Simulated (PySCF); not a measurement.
Species: C5H13AlSi.
SMILES with atom numbers: `[SiH3:1][CH2:2][C@@H:3]1[CH2:4][CH2:5][CH2:6][AlH:7]1` (hydrogens: H8, H9, H10 on Si1; H11, H12 on C2; H13 on C3; H14, H15 on C4; H16, H17 on C5; H18, H19 on C6; H20 on Al7)

All values: B3LYP/def2-SVPD (PySCF, non-relativistic), on one gas-phase PBE0-D3(BJ)/def2-SVP geometry that isn't relaxed in the solvent. The solvent is an IEF-PCM continuum (van der Waals radii × 1.2), and excitations are vertical TDDFT with non-equilibrium linear response and a frozen core. Only the electrostatic response of the medium enters.

Gas-phase singlets (H = HOMO, L = LUMO):

```csv
state,E (eV),λ (nm),f,leading configurations
S1,4.508,275,0.002,H→L 99%
S2,5.335,232,0.004,H-1→L 98%
S3,5.727,216,0.011,H→L+1 95%
S4,5.823,213,0.007,H→L+2 90%
S5,6.029,206,0.006,H→L+3 91%
```

How does the list change in acetonitrile (ε = 35.69)?

```csv
state,E (eV),λ (nm),f,leading configurations,change by rank (eV)
S1,4.585,270,0.003,H→L 99%,+0.077
S2,5.524,224,0.007,H-1→L 98%,+0.189
S3,5.741,216,0.023,H→L+1 91%,+0.014
S4,5.847,212,0.006,H→L+2 86%,+0.024
S5,6.053,205,0.012,H→L+3 90%,+0.024
```

How does the list change in water (ε = 78.36)?

| state | E (eV) | λ (nm) | f | leading configurations | change by rank (eV) |
| --- | --- | --- | --- | --- | --- |
| S1 | 4.588 | 270 | 0.003 | H→L 99% | +0.080 |
| S2 | 5.530 | 224 | 0.007 | H-1→L 98% | +0.195 |
| S3 | 5.742 | 216 | 0.022 | H→L+1 91% | +0.015 |
| S4 | 5.848 | 212 | 0.006 | H→L+2 86% | +0.025 |
| S5 | 6.053 | 205 | 0.012 | H→L+3 90% | +0.024 |

The ground-state energy changes by -0.103 eV from gas to water. By how much does the total energy of gas-phase S1 change?

E(S1) = E(S0) + excitation energy, so it changes by -0.103 + 0.080 = -0.023 eV: it is lowered less than the ground state, which is what a blue shift means. This is the vertical state, with the slow part of the continuum still set for S0.

How do the frontier levels move from gas to water?

| orbital | gas (eV) | solvent (eV) | change (eV) | Löwdin shares, gas | Löwdin shares, solvent |
| --- | --- | --- | --- | --- | --- |
| LUMO+2 | 0.23 | 0.44 | +0.21 | Al7 30 %, Si1 13 %, H10 6 %, C2 5 % | Al7 26 %, Si1 14 %, C2 7 %, H11 6 % |
| LUMO+1 | 0.14 | 0.34 | +0.20 | Al7 22 %, Si1 15 %, H9 11 %, C2 10 % | Al7 30 %, Si1 11 %, H9 9 %, C6 8 % |
| LUMO | -0.89 | -0.62 | +0.27 | Al7 33 %, Si1 19 %, H9 11 %, H20 8 % | Al7 33 %, Si1 19 %, H9 11 %, H20 8 % |
| HOMO | -6.41 | -6.23 | +0.18 | C3 31 %, C6 18 %, Al7 17 %, C2 8 % | C3 31 %, Al7 17 %, C6 16 %, C2 8 % |
| HOMO-1 | -7.23 | -7.16 | +0.07 | C6 22 %, Al7 21 %, H20 19 %, C5 10 % | C6 24 %, Al7 20 %, H20 17 %, C5 11 % |
| HOMO-2 | -8.39 | -8.16 | +0.23 | C3 18 %, C2 16 %, C4 12 %, Si1 12 % | C3 18 %, C2 18 %, Si1 13 %, C4 11 % |
| HOMO-3 | -8.88 | -8.70 | +0.18 | C4 20 %, C5 19 %, C6 10 %, C2 9 % | C5 16 %, C2 15 %, C4 14 %, C3 12 % |

The HOMO–LUMO gap goes from 5.52 to 5.61 eV. Rows go by rank; for HOMO-3 the atom shares or the degeneracy differ between the runs, so the row needn't follow one orbital.

Timing: 3 timed runs behind this (TDDFT B3LYP/def2-SVPD; inputs of 20 atoms) took 44 to 50 s of wall time each, on one thread of Intel Xeon Platinum 8488C. The hosts were shared, so the times are rough.
